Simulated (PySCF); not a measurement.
[Pr(CN)2]+: one run

[Pr(CN)2]+ (singlet in the valence; each metal's 4f electrons, 2 of them, lie in its core potential, out of spins and levels). PySCF 2.14.0, RKS M06-L, Pr lcecp-1-SVP with ECP48, C def2-SVP, N def2-SVP; non-relativistic Hamiltonian with scalar-relativistic core potentials where named; density fitting; no spin-orbit coupling. Purpose: level M06-L.

```python
mol = gto.M(atom='''
Pr    -0.00000     0.00000    -0.61838
C      1.93945    -0.00000     0.69349
N      2.94643    -0.00000     1.28638
C     -1.93945     0.00000     0.69349
N     -2.94643     0.00000     1.28638''',
    basis={'Pr': 'lcecp-1-SVP', 'C': 'def2-SVP', 'N': 'def2-SVP'},
    ecp={'Pr': 'lcecp-1-SVP'},
    charge=1, spin=0)
mf = dft.RKS(mol, xc='M06L')
mf.grids.atom_grid = (75, 302)  # f atoms: unpruned, at least (60, 302)
mf = mf.density_fit()  # fitting sets: Pr AutoAux, C def2-universal-JKFIT, N def2-universal-JKFIT
mf.conv_tol = 1e-08; mf.max_cycle = 55
mf.kernel(dm0)  # dm0: converged density of the relaxed state
mf.nuc_grad_method().kernel()
```

Run from Python with OMP_NUM_THREADS=2; the lines above give its settings. Where DIIS fails, smearing, a level shift and second-order steps follow.
It took 5.3 s on 2 threads of Intel(R) Xeon(R) Platinum 8375C CPU @ 2.90GHz (Ice Lake), with other jobs on the host, from an already converged density.

Where do the frontier levels lie, over both spins?

HOMO -12.49 eV, LUMO -8.67 eV. The 4f levels lie in the core potential and are missing.

What does the SCF print?


```
init E= -218.123786522057
cycle= 1 E= -218.126562367196  delta_E= -0.00278  |g|= 0.0168  |ddm|= 0.263
cycle= 2 E= -218.126249483013  delta_E= 0.000313  |g|= 0.0408  |ddm|= 0.0534
cycle= 3 E= -218.126598720093  delta_E= -0.000349  |g|= 0.0107  |ddm|= 0.0329
cycle= 4 E= -218.126629563729  delta_E= -3.08e-05  |g|= 0.00269  |ddm|= 0.0142
cycle= 5 E= -218.126632279717  delta_E= -2.72e-06  |g|= 0.000555  |ddm|= 0.00381
cycle= 6 E= -218.126632361549  delta_E= -8.18e-08  |g|= 0.000101  |ddm|= 0.00062
cycle= 7 E= -218.126632363964  delta_E= -2.42e-09  |g|= 4.8e-05  |ddm|= 0.000117
Extra cycle  E= -218.126632357559  delta_E= 6.41e-09  |g|= 0.000167  |ddm|= 0.000162
converged SCF energy = -218.126632357559
```

What are the Mulliken charges and spins?


| atom | charge (e) | spin (e) |
| --- | --- | --- |
| Pr1 | 1.726 | 0.000 |
| C2 | -0.373 | 0.000 |
| N3 | 0.010 | 0.000 |
| C4 | -0.373 | 0.000 |
| N5 | 0.010 | 0.000 |
The spin of the 4f electrons in the core isn't counted.

What forces act on the atoms (eV/Å)?


```
Pr   0.00  0.00 -0.32
C   -0.34  0.00 -0.18
N    0.59  0.00  0.34
C    0.34  0.00 -0.18
N   -0.59  0.00  0.34
```
Forces carry noise of the integration grid, about 0.01 to 0.03 eV/Å.

The geometry was relaxed with PBE0 (Pr lcecp-1-SVP with ECP48, C def2-SVP, N def2-SVP).

An lcecp potential fixes the number of 4f electrons, so in runs with it no electron can move into or out of that shell.
